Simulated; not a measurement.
The numbers below are computed, except where a source is named.
Question: Species: Rn3+. Configuration: [Hg] 6p3. Code: a radial shooting solver on a logarithmic mesh with Libxc functionals. Model: Dirac Kohn-Sham, AM05, spin-unpolarised, spherical densities, finite nucleus; open shells fill j = l - 1/2 first; Fermi nuclear charge, rms radius 5.6915 fm. Some entries of the table are withheld. Estimate them.

| orbital | occ. | eigenvalue (Ry) | <1/r> (bohr^-1) |
|---|---|---|---|
| 1s1/2 | 2 | -7226.093 | 109.1 |
| 2s1/2 | 2 | -1316.663 | 27.22 |
| 2p1/2 | 2 | (1) | 27.19 |
| 2p3/2 | 4 | (2) | 21.08 |
| 3s1/2 | 2 | -324.5388 | 9.960 |
| 3p1/2 | 2 | -302.1888 | 9.878 |
| 3p3/2 | 4 | -256.5292 | 8.269 |
| 3d3/2 | 4 | -219.8982 | 8.174 |
| 3d5/2 | 6 | -210.3293 | 7.828 |
| 4s1/2 | 2 | -79.00659 | 4.252 |
| 4p1/2 | 2 | -69.12925 | 4.146 |
| 4p3/2 | 4 | -57.63506 | 3.588 |
| 4d3/2 | 4 | -41.56074 | 3.400 |
| 4d5/2 | 6 | -39.41805 | 3.279 |
| 4f5/2 | 6 | -18.41271 | 2.975 |
| 4f7/2 | 8 | -17.89472 | 2.929 |
| 5s1/2 | 2 | -16.98773 | 1.824 |
| 5p1/2 | 2 | -13.39417 | 1.709 |
| 5p3/2 | 4 | -10.97474 | 1.504 |
| 5d3/2 | 4 | -5.80584 | (3) |
| 5d5/2 | 6 | -5.47655 | (4) |
| 6s1/2 | 2 | -3.69727 | 0.7341 |
| 6p1/2 | 2 | -2.77039 | 0.6419 |
| 6p3/2 | 1 | -2.41439 | 0.5726 |
| 6d3/2 | 0 | -1.34026 | 0.4119 |
| 7s1/2 | 0 | -1.31641 | 0.3347 |
| 6d5/2 | 0 | -1.30556 | 0.4015 |
| 5f5/2 | 0 | -1.05265 | (5) |
| 5f7/2 | 0 | -1.03961 | (6) |

Answer: 
(1) 2p1/2 eigenvalue (Ry): -1267.832
(2) 2p3/2 eigenvalue (Ry): -1065.920
(3) 5d3/2 <1/r> (bohr^-1): 1.254
(4) 5d5/2 <1/r> (bohr^-1): 1.210
(5) 5f5/2 <1/r> (bohr^-1): 0.5382
(6) 5f7/2 <1/r> (bohr^-1): 0.5267

The calculation behind this took 0.2 s of wall time on one thread (processor not recorded).
